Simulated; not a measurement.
Rn2+, configuration [Hg] 6p4. Method: Dirac Kohn-Sham, PBEsol, spin-unpolarised, spherical densities, finite nucleus; open shells fill j = l - 1/2 first; Fermi nuclear charge, rms radius 5.6915 fm; computed with a radial shooting solver on a logarithmic mesh with Libxc functionals. Some entries of the table are withheld. Estimate them.

orbital  occ.  eigenvalue (hartree)  <r^2> (bohr^2)  <r> (bohr)
1s1/2       2             -3614.006       0.0003156     0.01505
2s1/2       2             -658.1144        0.004700     0.06255
2p1/2       2             -633.6351        0.003279     0.05103
2p3/2       4             -532.6117        0.004453     0.06046
3s1/2       2             -161.9079         0.03041      0.1626
3p1/2       2             -150.7102             (1)      0.1533
3p3/2       4             -127.8641             (2)      0.1704
3d3/2       4             -109.5311         0.02554      0.1475
3d5/2       6             -104.7458         0.02722      0.1526
4s1/2       2             -39.11599          0.1437      0.3566
4p1/2       2                   (3)          0.1447      0.3564
4p3/2       4                   (4)          0.1743      0.3917
4d3/2       4             -20.36985          0.1777      0.3925
4d5/2       6             -19.29901          0.1876      0.4035
4f5/2       6              -8.78766          0.1937      0.4044
4f7/2       8              -8.52884          0.1992      0.4102
5s1/2       2              -8.08185          0.6628      0.7696
5p1/2       2              -6.28370          0.7400      0.8111
5p3/2       4              -5.07861          0.9016      0.8953
5d3/2       4              -2.49506           1.274       1.055
5d5/2       6              -2.33165           1.358       1.090
6s1/2       2              -1.47168           3.675       1.812
6p1/2       2              -1.02560           4.861       2.079
6p3/2       2              -0.86478           6.053       2.321

Answer. 
(1) 3p1/2 <r^2> (bohr^2): 0.02748
(2) 3p3/2 <r^2> (bohr^2): 0.03372
(3) 4p1/2 eigenvalue (hartree): -34.16578
(4) 4p3/2 eigenvalue (hartree): -28.41956

The run behind this took 0.16 s of wall time on one thread (processor not recorded).
